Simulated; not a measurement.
Spin states of LaCl2 ([Cl][La][Cl]). Each multiplicity (2, 4) was relaxed separately from this start (or a copy with other small noise):

```xyz
3

La     0.6413    -0.0626     0.7445
Cl     1.1780     0.3659    -1.5994
Cl    -1.8193    -0.3033     0.8549
```

Charge 0. Energies are electronic, without zero-point terms. Only these multiplicities were tried. The multiplicity alone is fixed; the spatial state is the one that the search reached.

### Question
Give the order of the spin states from B3LYP (VWN5)/def2-TZVP with def2 ECPs (unrestricted).

### Answer
Doublet < quartet. The doublet lies lowest; the quartet follows 108.2 kcal/mol above it.

```tsv
state	ΔE (kcal/mol)	<S²>	point group	bonding	Hessian
doublet	0.0	0.75	C2v	same bonds, bent, 117°	minimum
quartet	108.2	3.76	D∞h	same bonds, linear	minimum
```

- doublet: distances La1–Cl2 2.603 Å, La1–Cl3 2.603 Å; angles at La1 117°.
- quartet: distances La1–Cl2 2.867 Å, La1–Cl3 2.867 Å; angles at La1 180°.

Spin–orbit coupling is left out, which matters for heavy atoms.
